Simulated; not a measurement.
Isoelectronic series with 15 electrons, each ion in its NIST ground configuration. All-electron calculation, scalar-relativistic Kohn-Sham, r2SCAN, spin-unpolarised, spherical densities, finite nucleus; meta-GGA in the generalised Kohn-Sham scheme; Fermi nuclear charge, rms radius of each element as measured or else 0.836 A^(1/3) + 0.57 fm. Program: a radial shooting solver on a logarithmic mesh with Libxc functionals. Total energies (hartree) and mean radii <r> (bohr):

| ion | configuration | E (hartree) | 3p | 3s | 2p | 2s |
|---|---|---|---|---|---|---|
| Ce43+ | [Ne] 3s2 3p3 | -7168.0652 | 0.2454 | 0.2524 | 0.09092 | 0.1038 |
| Eu48+ | [Ne] 3s2 3p3 | -8595.3759 | 0.2219 | 0.2277 | 0.08262 | 0.09385 |
| Er53+ | [Ne] 3s2 3p3 | -10173.4383 | 0.2022 | 0.2069 | 0.07559 | 0.08538 |
| Ta58+ | [Ne] 3s2 3p3 | -11910.5277 | 0.1855 | 0.1890 | 0.06956 | 0.07802 |
| Pt63+ | [Ne] 3s2 3p3 | -13816.4834 | 0.1711 | 0.1734 | 0.06432 | 0.07153 |
| Bi68+ | [Ne] 3s2 3p3 | -15903.0213 | 0.1586 | 0.1597 | 0.05972 | 0.06576 |
| Ra73+ | [Ne] 3s2 3p3 | -18183.9989 | 0.1476 | 0.1475 | 0.05564 | 0.06057 |
| Np78+ | [Ne] 3s2 3p3 | -20677.4345 | 0.1379 | 0.1364 | 0.05200 | 0.05584 |
| Cf83+ | [Ne] 3s2 3p3 | -23403.7682 | 0.1291 | 0.1264 | 0.04872 | 0.05150 |
| Lr88+ | [Ne] 3s2 3p3 | -26389.5479 | 0.1213 | 0.1172 | 0.04575 | 0.04748 |
| Hs93+ | [Ne] 3s2 3p3 | -29669.6234 | 0.1142 | 0.1087 | 0.04304 | 0.04372 |

Cost: 11 timed runs behind this took 0.06 s of wall time each, on one thread (processor not recorded).
